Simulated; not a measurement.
Reactions of `OC(O)[SiH2][SiH3]`.

Program: an electronic-structure code. Geometries: PBE0-D4/def2-TZVP. ΔE: electronic, gas phase. CCSD(T)/CBS is the MP2 limit (def2-TZVPP, def2-QZVPP) plus CCSD(T) − MP2 in def2-TZVPP, frozen cores. This one scheme is used for every species. For Ge outer-core shells are correlated without core-valence functions, which leaves a few kJ/mol of doubt a bond. Scalar relativity is left out up to krypton. Each species was taken in one conformer, which may not be the lowest.

**Question.** Order these by ΔE at CCSD(T)/CBS, lowest first. (Best estimate.)
A. `OC(O)[SiH2][SiH3]` + `C=N` → `C=NC(O)O` + `[SiH3][SiH3]`
B. `OC(O)[SiH2][SiH3]` + `O[SiH3]` → `[SiH3]O[SiH2][SiH3]` + `OCO`
C. `OC(O)[SiH2][SiH3]` + `[SiH3][GeH3]` → `[SiH3][SiH2][GeH3]` + `OC(O)[SiH3]`
D. `OC(O)[SiH2][SiH3]` + `OC(F)(F)F` → `FC(F)(F)O[SiH3]` + `OC(O)[SiH3]`
E. `OC(O)[SiH2][SiH3]` + `C[SiH](N)O` → `C[SiH](N)O[SiH3]` + `OC(O)[SiH3]`
F. `OC(O)[SiH2][SiH3]` + NH₃ → `N[SiH2][SiH3]` + `OCO`
G. `OC(O)[SiH2][SiH3]` + `O[SiH]` → `[SiH]O[SiH3]` + `OC(O)[SiH3]`

**Answer.** B (-127.0 kJ/mol), E (-104.2 kJ/mol), G (-91.4 kJ/mol), D (-82.1 kJ/mol), F (-65.6 kJ/mol), A (-14.2 kJ/mol), C (-6.1 kJ/mol).

Largest T1 diagnostic: 0.016, for `O[SiH]`.

Wall times of runs on species here: PBE0-D4/def2-TZVP vibrational analysis (14 runs), 6 s to 2.6 min each. They ran on 2 to 4 threads of various AMD EPYC and Arm Neoverse processors (where recorded). Some shared hosts; development build.
